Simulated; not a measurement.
Which isomer of AlFH2NSi gives these data?

These gas-phase data were calculated for one isomer of AlFH2NSi at B3LYP-D3(BJ)/def2-SVP (harmonic, unscaled wavenumbers; equilibrium rotational constants with average atomic masses):

* rotational constants: 19.22, 1.861, 1.719 GHz
* all wavenumbers above 1500 cm⁻¹: 2002, 1936

Candidates:

(1) `[F][AlH][N]=[SiH]`, a doublet
(2) `[F][Al][NH][SiH]`, a doublet

**Question.** Which candidate do the data belong to?

**Answer.** Candidate (1). No mode falls between 3250 and 3800 cm⁻¹, where the N–H stretch of (2) would stand.

The same quantities for all candidates:

```tsv
	rotational constants (GHz)	wavenumbers above 1500 cm⁻¹	E above the lowest, B3LYP-D3(BJ)/def2-SVP (kcal/mol)
(1)	19.22, 1.861, 1.719	2002, 1936	2.3
(2)	29.81, 1.815, 1.711	3501, 1973	0.0
```

Each candidate is one conformer. Open shells are spin-unrestricted. Programs: an electronic-structure code.

Timing: 4 timed runs behind this (inputs of 6 atoms) needed 84 s to 2.6 min of wall time each, on one thread of Intel Xeon at 2.5 GHz (Skylake/Cascade Lake). The hosts were shared with other jobs. The program was a development build.
